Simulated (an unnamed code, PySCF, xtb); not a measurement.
Gas-phase reaction 6 R1 + R2 → P1 + 2 P2 + P3 + 3 P4, each structure at its B3LYP-D3(BJ)/def2-SVP stationary point, reached from a drawn start (curvature not checked).
R1: H2 (SMILES [H][H]), charge 0, multiplicity 1.
P1: H2O (SMILES O), charge 0, multiplicity 1.
P2: HCl (SMILES Cl), charge 0, multiplicity 1.
P3: NH3 (SMILES N), charge 0, multiplicity 1.
P4, SiH4 (SMILES [SiH4]) (charge 0, multiplicity 1):
```csv
atom,x (Å),y (Å),z (Å)
Si,0.0000,0.0000,0.0000
H,0.8605,0.8605,0.8605
H,-0.8605,-0.8605,0.8605
H,-0.8605,0.8605,-0.8605
H,0.8605,-0.8605,-0.8605
```
R2: Cl2H7NOSi3 (SMILES [SiH3]N[Si](Cl)(Cl)O[SiH3]), charge 0, multiplicity 1.

```tsv
level	reaction energy (kcal/mol)	minus MP2/CBS(cc-pV(T+d)Z, cc-pV(Q+d)Z) + ΔCCSD(T)/cc-pV(D+d)Z
GFN1-xTB	80.23	-15.53
GFN2-xTB	60.04	-35.73
HF/cc-pV(D+d)Z	60.44	-35.33
HF/cc-pV(T+d)Z	80.12	-15.64
HF/cc-pV(Q+d)Z	80.06	-15.71
SVWN5/def2-TZVPP	89.47	-6.29
PBE/def2-TZVPP	82.54	-13.22
PBE-D3(BJ)/def2-TZVPP	89.10	-6.67
PBE-D4/def2-TZVPP	90.86	-4.91
BLYP/def2-TZVPP	81.21	-14.56
BLYP-D3(BJ)/def2-TZVPP	96.15	0.38
BLYP-D4/def2-TZVPP	98.09	2.33
r2SCAN/def2-TZVPP	97.49	1.73
r2SCAN-D3(BJ)/def2-TZVPP	99.81	4.04
r2SCAN-D4/def2-TZVPP	99.72	3.96
B3LYP/def2-TZVPP	82.61	-13.16
B3LYP-D3(BJ)/def2-TZVPP	95.18	-0.58
B3LYP-D4/def2-TZVPP	96.05	0.29
PBE0/def2-TZVPP	82.51	-13.25
PBE0-D3(BJ)/def2-TZVPP	89.10	-6.66
PBE0-D4/def2-TZVPP	89.92	-5.85
M06-2X/def2-TZVPP	107.56	11.79
wB97X-V/def2-TZVPP	92.80	-2.97
wB97M-V/def2-TZVPP	96.07	0.30
MP2/cc-pV(D+d)Z	84.35	-11.41
MP2/cc-pV(T+d)Z	105.39	9.62
MP2/cc-pV(Q+d)Z	107.02	11.26
MP2/CBS(cc-pV(T+d)Z, cc-pV(Q+d)Z)	108.26	12.50
SCS-MP2/cc-pV(D+d)Z	78.48	-17.28
SCS-MP2/cc-pV(T+d)Z	98.58	2.82
SCS-MP2/cc-pV(Q+d)Z	100.11	4.35
CCSD/cc-pV(D+d)Z	68.69	-27.08
CCSD(T)/cc-pV(D+d)Z	71.86	-23.91
MP2/CBS(cc-pV(T+d)Z, cc-pV(Q+d)Z) + ΔCCSD(T)/cc-pV(D+d)Z	95.77	0.00
```

 The comparison column counts from a level with limits of its own.

P less R. No zero-point or thermal terms. One arrangement of each flexible species, with no search for the lowest.

Frozen-core correlation throughout. CBS(a, b) extrapolates the correlation energy as X⁻³ and adds the Hartree–Fock energy of set b.

Programs: unnamed code; PySCF for M06-2X and the D3/D4 terms; xtb for the GFN methods. No computed number here is a measurement.
